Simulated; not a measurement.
`CC(C)=CCl` and `CC(C)=CBr` differ in one element.

PBE0-D4/def2-TZVP geometries, multiplicity 1.

Scalar relativity is left out up to krypton.

```
                                        property  `CC(C)=CCl`
             HOMO energy (B3LYP/def2-TZVPP) / eV        -6.63
               HOMO energy (PBE/def2-TZVPP) / eV        -5.71
             LUMO energy (B3LYP/def2-TZVPP) / eV         0.01
              HOMO energy (PBE0/def2-TZVPP) / eV        -6.85
size of the dipole moment (B3LYP/def2-TZVPP) / D         1.89
         HOMO–LUMO gap (ωB97M-V/def2-TZVPP) / eV        11.33
```

Give the same properties after the change, and the shifts. (Estimate.)

The program gave:
```csv
property,`CC(C)=CBr`,shift
HOMO energy (B3LYP/def2-TZVPP) / eV,-6.60,0.03
HOMO energy (PBE/def2-TZVPP) / eV,-5.71,0.00
LUMO energy (B3LYP/def2-TZVPP) / eV,-0.07,-0.08
HOMO energy (PBE0/def2-TZVPP) / eV,-6.82,0.03
size of the dipole moment (B3LYP/def2-TZVPP) / D,2.05,0.16
HOMO–LUMO gap (ωB97M-V/def2-TZVPP) / eV,11.19,-0.14
```

Dipoles are sizes alone; their direction can turn.

B3LYP here is the variant with VWN-RPA as its local correlation; programs differ in this.

Spin–orbit coupling is left out; it splits and shifts lone-pair levels of the heavy atoms by tenths of an eV.

Positive LUMOs are unbound, so they and the gaps depend on the basis.

Wall-clock times of runs on species here (12 atoms): PBE0-D4/def2-TZVPP single point (2 runs), 3.1 to 7.5 s each; B97M-V/def2-TZVPP single point, 15 s; PBE0-D4/def2-TZVP relaxation (2 runs), 23 to 56 s each; PBE0-D4/def2-TZVP vibrational analysis, 7.5 min. They ran on 4 threads of Arm Neoverse V2 or Intel Xeon at 2.5 GHz. The hosts were shared with other jobs. The program was a development build.
